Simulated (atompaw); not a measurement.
**Pu PAW (atompaw): all-electron and pseudo phase curves**

```json
{
  "Element": "Pu (Z = 94)",
  "Generator": "atompaw 4.2.0.5",
  "Type": "PAW",
  "Functional": "PBE",
  "Relativity": "scalar-relativistic",
  "Frozen core": "[Rn]",
  "Valence charge": "8",
  "Reference configuration": "5f6 6d0 7s0 7p0 (charge +2)",
  "Partial waves": "7s (bound, empty): rc 3.00 bohr; 7s channel at -0.75 Ry: rc 3.00 bohr; 7p (bound, empty): rc 3.00 bohr; 7p channel at 3.3 Ry: rc 3.00 bohr; 6d (bound, empty): rc 3.00 bohr; 6d channel at 1.75 Ry: rc 3.00 bohr; 5f (bound): rc 2.00 bohr; 5f channel at 0.35 Ry: rc 3.00 bohr",
  "Local potential": "bessel scheme, radius 2.25 bohr",
  "Core correction": "smooth core density matched at 1.60 bohr",
  "Augmentation charge": "sinc compensation charge, radius 2.20 bohr; PAW radius 3.00 bohr; waves and projectors: custom rrkj gramschmidtortho"
}
```

The phase is arctan(r·u′/u) with u = r·R(r), unwrapped; energies in Ry, scanned from -3 to 5 Ry. A pole is an energy at which the radial function vanishes at the test radius. The pseudo phase is shifted by a multiple of π to meet the all-electron one at the reference energy, and phase errors are pseudo minus all-electron; the curves can meet again beyond the range given. Levels narrower than the energy grid can be missing from the lists of poles.

```csv
channel,radius (bohr),reference energy (Ry),"poles, all-electron","poles, pseudo",unbroken range about the reference energy with phases within 0.05 rad,phase error 1 Ry above the reference energy (rad)
s,3.01,-1.07,1.41,"-2.38, 1.36, 4.84",-2.3 to 2.5,-0.000
p,3.01,-0.71,"-2.42, 3.23","-1.63, 3.23",-1.4 to 0.0,+0.144
d,3.01,-0.97,-0.04,"-0.07, 1.66",below 1.6,-0.011
f,3.01,-1.12,"-1.02, 2.99","-1.02, 3.13",below 4.3,+0.000
```

Note: ghost states, extra bound levels that the all-electron valence spectrum of the same l lacks: s at -32.3 eV, p at -23.5 eV. A true bound ghost makes a file unfit for plane-wave use.

Phases in the s channel:

```csv
E (Ry),all-electron,pseudo
-3.00,1.307,4.436
-2.76,1.282,4.410
-2.52,1.251,4.369
-2.28,1.210,1.232
-2.04,1.155,1.158
-1.80,1.074,1.075
-1.56,0.946,0.947
-1.32,0.722,0.722
-1.08,0.301,0.301
-0.84,-0.331,-0.332
-0.60,-0.838,-0.838
-0.36,-1.115,-1.115
-0.12,-1.268,-1.268
0.12,-1.362,-1.362
0.36,-1.425,-1.426
0.60,-1.472,-1.473
0.84,-1.508,-1.509
1.08,-1.537,-1.540
1.32,-1.562,-1.566
1.56,-1.584,-1.591
1.80,-1.604,-1.615
2.04,-1.623,-1.641
2.28,-1.643,-1.671
2.52,-1.662,-1.710
2.76,-1.683,-1.770
3.00,-1.706,-1.890
3.24,-1.732,-2.286
3.48,-1.764,-3.869
3.72,-1.804,-4.423
3.96,-1.858,-4.565
4.20,-1.936,-4.630
4.44,-2.060,-4.669
4.68,-2.286,-4.697
4.92,-2.738,-4.719
```

The phases are scanned on a grid, which can step over a narrow ghost, so a range of agreement may be shorter than given.

Time and hardware: the atompaw run behind this took 24 s of wall time on one thread (processor not recorded).
